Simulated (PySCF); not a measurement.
Compound: C6H6FO (charge +1).
Atom-mapped SMILES: `[CH2:1]=[CH:2][c:3]1[c:4]([F:5])[c+:6]1[O:7][CH3:8]` (hydrogens: H9, H10 on C1; H11 on C2; H12, H13, H14 on C8)

Cartesian coordinates in Å at the GFN2-xTB level; atoms count from 1:
```xyz
14
C6H6FO angstrom
C      3.1660   -0.2784   -0.1596
C      1.9497   -0.7714   -0.4366
C      0.7711   -0.0980   -0.0536
C      0.1220    0.9583    0.5502
F      0.1789    2.0736    1.1894
C     -0.6554   -0.0416   -0.0248
O     -1.7499   -0.5740   -0.3289
C     -3.0009    0.0468    0.0199
H      3.3017    0.6532    0.3678
H      4.0578   -0.8040   -0.4587
H      1.8198   -1.7049   -0.9671
H     -3.5029    0.3239   -0.9082
H     -2.8617    0.9228    0.6527
H     -3.5969   -0.7067    0.5352
```

A PySCF run (density fitting, gas phase, GFN2-xTB geometry) gave HOMO -11.87 eV, LUMO -7.90 eV and E = -406.481 Eh.

Question: Which of these levels was it?
A. PBE0/IGLO-II
B. OPBE/def2-SVPD
C. BP86/3-21G
D. PBE0/6-31++G**
E. PBE0/pcSseg-1

Answer: B. It is OPBE/def2-SVPD. All candidates on this geometry:

```csv
level and settings,kind,basis functions,SCF cycles,E (Eh),HOMO (eV),LUMO (eV)
"BP86/3-21G, fitting basis def2-universal-jkfit, damping 0.1 at the start, DIIS from the seventh cycle",GGA,84,24,-404.6862,-11.70,-7.81
"OPBE/def2-SVPD, level shift 0.1 Eh, fitting basis def2-universal-jkfit",GGA,214,12,-406.4814,-11.87,-7.90
PBE0/IGLO-II,global hybrid,212,14,-406.5766,-12.83,-6.97
PBE0/pcSseg-1,global hybrid,166,14,-406.4270,-12.88,-7.01
PBE0/6-31++G**,global hybrid,180,14,-406.4899,-12.82,-6.95
```

The nearest other candidate, by the summed differences of HOMO and LUMO, is BP86/3-21G: its HOMO differs by +0.17 eV and its LUMO by +0.09 eV. Cycle counts include a coarse-grid stage where the run had one. All basis functions are spherical, in the Pople sets too.

Time and hardware: 5 timed runs behind this (inputs of 14 atoms) took 14 to 41 s of wall time each (median 21 s), on one thread of AMD EPYC 7B13. Of these: BP86/3-21G indirect spin-spin coupling, 14 s; PBE0/pcSseg-1 NMR shielding, 17 s; PBE0/IGLO-II NMR shielding, 21 s; PBE0/6-31++G** indirect spin-spin coupling, 23 s. The times give a sense of scale, and aren't a controlled comparison. The hosts were shared, so the times are rough.
